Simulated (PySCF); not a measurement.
Species: C6H6N2.
Z-matrix (Å and degrees, PBE0-D3(BJ)/def2-SVP geometry), rows numbered from 1:
```
C 
N   1  1.2689
C   2  1.4076  1  118.60
C   3  1.4005  2  117.08  1  -167.59
C   4  1.3903  3  118.67  2   179.91
C   5  1.3931  4  118.77  3     0.61
C   6  1.3963  5  118.09  4    -0.10
N   7  1.3259  6  123.40  5    -0.31
H   1  1.1037  2  122.80  3     0.79
H   1  1.0984  2  118.59  3  -179.04
H   4  1.0907  3  118.70  2    -0.06
H   5  1.0927  4  120.48  3  -179.78
H   6  1.0917  5  121.51  4   179.50
H   7  1.0965  6  120.12  5   179.48
```

All values: PBE0/pcSseg-1 and PBE0/def2-SVPD (PySCF, non-relativistic), on one gas-phase PBE0-D3(BJ)/def2-SVP geometry that isn't relaxed in the solvent. The solvent is an IEF-PCM continuum (van der Waals radii × 1.2). The model holds no explicit solvent molecules, cavitation or dispersion.

Gas phase at PBE0/pcSseg-1: HOMO -7.24 eV, LUMO -1.62 eV, dipole 1.51 D.

Question: What does the continuum do to the energy, the frontier levels and the dipole at PBE0/pcSseg-1 in cyclohexane and water?

Answer: 
```json
{"solvent": "cyclohexane", "ε": "2.017", "E(solvent) − E(gas) (kcal/mol)": "-2.14", "polarisation term (kcal/mol)": "-2.28", "distortion of the solute (kcal/mol)": "0.14", "HOMO (eV)": "-7.25", "LUMO (eV)": "-1.64", "dipole (D)": "1.73"}
{"solvent": "water", "ε": "78.36", "E(solvent) − E(gas) (kcal/mol)": "-5.71", "polarisation term (kcal/mol)": "-6.72", "distortion of the solute (kcal/mol)": "1.01", "HOMO (eV)": "-7.32", "LUMO (eV)": "-1.71", "dipole (D)": "2.14"}
```

The polarisation term is half the interaction of the solute with the surface charges that it induces; the rest is the cost of distorting the solute's density. The sum is the electrostatic part of solvation alone. From cyclohexane to water the lowering changes by a factor 2.66, Onsager's factor (ε − 1)/(2ε + 1) by 2.43 and ε itself by 38.9.

Question: Which radius a makes the point-dipole formula ΔE = −[(ε − 1)/(2ε + 1)]·μ²/a³ give the value in water, with the gas-phase dipole?

Answer: μ = 0.594 au and |ΔE| = 0.00911 Eh give a = 1.41 Å; the farthest nucleus lies 3.89 Å from the centroid of the nuclei, so such a sphere wouldn't even hold the nuclei. The formula assumes a rigid point dipole at the centre of a sphere.

Question: Which Hirshfeld charges (PBE0/pcSseg-1) respond most in cyclohexane (means over atoms taken as equivalent)?

Answer: 
```csv
atoms,environment,gas (e),solvent (e),change
N2,imine nitrogen,-0.159,-0.169,-0.010
N8,pyridine-type nitrogen,-0.154,-0.162,-0.008
H12,aromatic hydrogen,+0.060,+0.064,+0.004
H13,aromatic hydrogen,+0.055,+0.060,+0.005
C3,aromatic carbon bearing nitrogen,+0.095,+0.091,-0.004
H10,hydrogen on a C=N carbon,+0.057,+0.061,+0.004
```

Question: How do the nuclear quadrupole coupling constants eQVzz/h respond in cyclohexane?

Answer: 
```csv
nucleus,Q (barn),gas (MHz),solvent (MHz),η gas,η solvent
14N at N2,0.02044,-5.47,-5.40,0.35,0.34
14N at N8,0.02044,-5.21,-5.15,0.28,0.27
```

Gas phase at PBE0/def2-SVPD: HOMO -7.24 eV, LUMO -1.68 eV, dipole 1.49 D.

Question: What does the continuum do to the energy, the frontier levels and the dipole at PBE0/def2-SVPD in cyclohexane and water?

Answer: 
```tsv
solvent	ε	E(solvent) − E(gas) (kcal/mol)	polarisation term (kcal/mol)	distortion of the solute (kcal/mol)	HOMO (eV)	LUMO (eV)	dipole (D)
cyclohexane	2.017	-1.99	-2.13	0.14	-7.25	-1.69	1.73
water	78.36	-5.37	-6.48	1.11	-7.31	-1.76	2.19
```

Question: How does the static polarisability (PBE0/def2-SVPD, frozen core, with the continuum's full static response) change?

Answer: 
| medium | isotropic (au) | principal values (au) | ⟨r²⟩ of the electrons (bohr²) |
| --- | --- | --- | --- |
| gas | 86.0 | 47.9, 86.3, 123.7 | 888.3 |
| cyclohexane | 98.1 | 53.1, 99.3, 141.9 | 887.4 |
| water | 121.3 | 66.4, 125.5, 171.9 | 885.8 |

The isotropic value in water is 1.41 times the gas-phase one; no cavity-field correction is applied. ⟨r²⟩ is taken about the centre of nuclear charge.

Cost: about 40 s of CPU time on one thread; the machine was shared, so the figure is rough. This is the whole shielding run at PBE0/pcSseg-1 in water, SCF included.
